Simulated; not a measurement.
`C[C@H]1[SiH2][C@@H]1Cl` and `C[C@H]1[SiH2][C@@H]1C#N` differ in one atom or group.

PBE0-D4/def2-TZVP geometries, multiplicity 1.

```json
{"property": "LUMO energy (PBE0/def2-TZVPP) / eV", "`C[C@H]1[SiH2][C@@H]1Cl`": "-0.22"}
{"property": "HOMO energy (PBE0/def2-TZVPP) / eV", "`C[C@H]1[SiH2][C@@H]1Cl`": "-6.87"}
{"property": "LUMO energy (ωB97M-V/def2-TZVPP) / eV", "`C[C@H]1[SiH2][C@@H]1Cl`": "1.50"}
{"property": "size of the dipole moment (ωB97M-V/def2-TZVPP) / D", "`C[C@H]1[SiH2][C@@H]1Cl`": "2.11"}
{"property": "HOMO energy (ωB97M-V/def2-TZVPP) / eV", "`C[C@H]1[SiH2][C@@H]1Cl`": "-9.01"}
{"property": "HOMO energy (PBE/def2-TZVPP) / eV", "`C[C@H]1[SiH2][C@@H]1Cl`": "-5.74"}
```

Question: Give the same properties after the change, and the shifts. (Best estimate.)

Answer: The calculation gave: 
```tsv
property	`C[C@H]1[SiH2][C@@H]1C#N`	shift
LUMO energy (PBE0/def2-TZVPP) / eV	-0.59	-0.37
HOMO energy (PBE0/def2-TZVPP) / eV	-7.48	-0.61
LUMO energy (ωB97M-V/def2-TZVPP) / eV	1.12	-0.38
size of the dipole moment (ωB97M-V/def2-TZVPP) / D	4.87	2.76
HOMO energy (ωB97M-V/def2-TZVPP) / eV	-9.60	-0.59
HOMO energy (PBE/def2-TZVPP) / eV	-6.37	-0.63
```

With PBE0 the HOMO falls by 0.61 eV and the LUMO falls by 0.37 eV, so the gap widens by about 0.24 eV. PBE moves the HOMO by -0.63 eV and ωB97M-V by -0.59 eV. The zero-point energy changes by 21.6 kJ/mol with +3 modes. Dipoles are sizes alone; their direction can turn.

Positive LUMOs are unbound, so they and the gaps depend on the basis.

Wall times of runs on species here (12 to 13 atoms): PBE0-D4/def2-TZVPP single point (2 runs), 2.6 to 4.1 s each; B97M-V/def2-TZVPP single point (2 runs), 5.5 to 13 s each; wB97M-V/def2-TZVPP single point (2 runs), 7.5 to 16 s each; PBE0-D4/def2-TZVP relaxation (2 runs), 25 to 41 s each; PBE0-D4/def2-TZVP vibrational analysis (2 runs), 2.7 to 11 min each. They ran on 4 threads of Intel Xeon 6975P-C (where recorded). Some hosts were shared, and the program was a development build.
